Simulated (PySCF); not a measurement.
Positional isomers: trisilane methoxy+trifluoromethyl. All species are isolated molecules in the gas phase. One relaxed conformer stands for each flexible species; it need not be the lowest. Strings in code marks are SMILES.

Computed with PBE-D3(BJ)/def2-TZVP // B3LYP-D3(BJ)/def2-SVP (PySCF). Excitations are Tamm–Dancoff values on a coarser integration grid. The basis has no diffuse functions, so Rydberg states are missing or too high.

```csv
species,S1–T1 gap (TDA) (eV),LUMO (eV),T1 excitation (TDA) (eV)
`CO[SiH2][SiH2][SiH2]C(F)(F)F`,0.28,-1.49,4.84
"`CO[SiH2][Si@@H]([SiH3])C(F)(F)F` (C–O–Si–Si torsion -177°, O–Si–Si–Si torsion 25°)",0.30,-1.74,4.90
"`CO[Si@@H]([SiH2][SiH3])C(F)(F)F` (C–O–Si–Si torsion -180°, O–Si–Si–Si torsion 65°)",0.34,-1.46,5.19
"`[Si@@H]([SiH3])(OC)[SiH2]C(F)(F)F` (C–O–Si–Si torsion 63°, Si–Si–Si–C torsion -44°)",0.42,-1.89,4.33
`CO[Si]([SiH3])([SiH3])C(F)(F)F` (C–O–Si–Si torsion 175°),0.45,-1.74,4.66
```
